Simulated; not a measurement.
Consider the ligand exchange at a B–C bond: `FB[CH2][GeH3]` + `O[SiH3]` → `FBO[SiH3]` + `[CH3][GeH3]`.

Gas-phase electronic energies from the program, PBE0-D4/def2-TZVP geometries. CCSD(T)/CBS adds triple-zeta CCSD(T) − MP2 to the extrapolated MP2 energy (def2 sets, frozen cores). DFT in def2-TZVPP. For Ge outer-core shells are correlated without core-valence functions, which leaves a few kJ/mol of doubt a bond. Scalar relativity is left out up to krypton. One conformer a species, not always the lowest.

CCSD(T)/CBS gives -127.2 kJ/mol.

Task: Another level gave -127.6 kJ/mol. Which?
A. PBE/def2-TZVPP
B. BLYP/def2-TZVPP
C. CAM-B3LYP/def2-TZVPP
D. LC-ωPBE/def2-TZVPP

Result: D. LC-ωPBE -127.6, PBE -122.9, CAM-B3LYP -136.6, BLYP -132.3 kJ/mol.

Largest T1 diagnostic among the species: 0.013.

From BLYP to BHLYP (50 % exact exchange), in def2-TZVPP and without D4, ΔE moves by −5.9 kJ/mol. In def2-TZVPP, CCSD(T) changes the Hartree–Fock value by +15.3 kJ/mol (the triples alone add +1.7 kJ/mol) and MP2 changes it by +16.3 kJ/mol.

CCSD(T)/CBS has its own doubt, a few kJ/mol and more with outer-core shells, so smaller differences from it don't rank the levels.

Wall times of runs on species here (6 to 10 atoms): PBE0-D4/def2-TZVPP single point (4 runs), 1 to 3.7 s each; PBE0-D4/def2-TZVP vibrational analysis (4 runs), 22 s to 2.4 min each. They ran on 2 to 4 threads of AMD EPYC 7R13 or virtual AMD Turin (where recorded). Some hosts were shared, and the program was a development build.
